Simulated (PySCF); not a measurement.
## ECD: `InChI=1S/C6H6BrF/c1-3-5(7)6(8)4-2/h1,4-6H,2H2/t5-,6+/m0/s1`

Geometry:
```
atom   x (Å)   y (Å)   z (Å)
  C1   3.224  -0.472   0.904
  C2   2.184  -0.082   0.458
  C3   0.913   0.392  -0.023
 Br4   0.515   2.152   0.787
  C5  -0.230  -0.575   0.334
  F6   0.091  -1.799  -0.224
  C7  -1.546  -0.113  -0.213
  C8  -2.501   0.418   0.527
  H9   4.144  -0.822   1.265
 H10   0.943   0.562  -1.103
 H11  -0.268  -0.727   1.421
 H12  -1.654  -0.239  -1.281
 H13  -2.392   0.544   1.591
 H14  -3.424   0.760   0.094
```

The calculation used TDDFT wB97X-D/aug-cc-pVDZ circular dichroism and optical rotation, one conformer, gas phase (PySCF 2.14.0). Geometry: GFN2-xTB.

The molecule is flexible and this is one conformer; a measurement averages over conformers. The calculation is non-relativistic, which matters for the atoms heavier than Zn.

Question: Assign R or S to each stereocentre.

Answer: C3 S, C5 R.

Question: Which excitations and rotatory strengths does the calculation give?

Answer: Rotatory strengths R in 10⁻⁴⁰ esu² cm², velocity form and length form (origin at the centre of mass); f in length form.
```tsv
state	E (eV)	λ (nm)	f	R (velocity)	R (length)	main
1	5.44	228	0.022	+5.8	+5.4	HOMO→LUMO 0.74, HOMO−4→LUMO 0.13
2	5.57	222	0.0001	-0.2	-0.1	HOMO−1→LUMO 0.79, HOMO−2→LUMO 0.12
3	5.87	211	0.002	+1.7	+2.0	HOMO−2→LUMO 0.37, HOMO−3→LUMO 0.36
4	6.35	195	0.055	-5.1	-5.4	HOMO−3→LUMO 0.38, HOMO−2→LUMO 0.16
5	6.68	186	0.011	-12.3	-12.5	HOMO→LUMO+9 0.19, HOMO−2→LUMO+9 0.12
6	6.92	179	0.025	+7.0	+7.0	HOMO−4→LUMO 0.50, HOMO−2→LUMO 0.17
7	7.06	176	0.136	+76.4	+77.8	HOMO→LUMO+4 0.33, HOMO→LUMO+3 0.26
8	7.28	170	0.018	+2.3	+1.9	HOMO→LUMO+1 0.46
9	7.41	167	0.084	-37.1	-37.3	HOMO−1→LUMO+3 0.19, HOMO−1→LUMO+4 0.19
10	7.47	166	0.029	-25.5	-25.6	HOMO→LUMO+2 0.19, HOMO−2→LUMO+1 0.18
11	7.59	163	0.063	-43.6	-44.2	HOMO→LUMO+3 0.20, HOMO→LUMO+4 0.19
12	7.62	163	0.045	-14.8	-14.9	HOMO−1→LUMO+1 0.19, HOMO→LUMO+4 0.10
13	7.77	160	0.048	-51.2	-52.0	HOMO−4→LUMO+1 0.11, HOMO−4→LUMO+3 0.09
14	7.79	159	0.148	-60.7	-61.6	HOMO−2→LUMO+4 0.18, HOMO→LUMO+3 0.09
15	7.85	158	0.105	+95.4	+96.4	HOMO−2→LUMO+1 0.17, HOMO−2→LUMO+5 0.10
16	7.89	157	0.024	+3.3	+3.1	HOMO→LUMO+5 0.17, HOMO−2→LUMO+2 0.12
```

Among the states computed, the strongest CD band (largest |R|) is state 15. The largest dissymmetry factor in size, g = 4R/(D+G), with D and G the electric and magnetic dipole strengths, is -0.013 for state 13 (velocity form, f = 0.047), among bands with |R| over 0.5. The mirror image has the same energies and oscillator strengths and all R with the opposite sign.

The PySCF run behind this (14 atoms in its input) needed 3.1 min (wall time) on one thread of Arm Neoverse V1, with a peak memory of 1.2 GiB. The host was shared, so the time is rough.
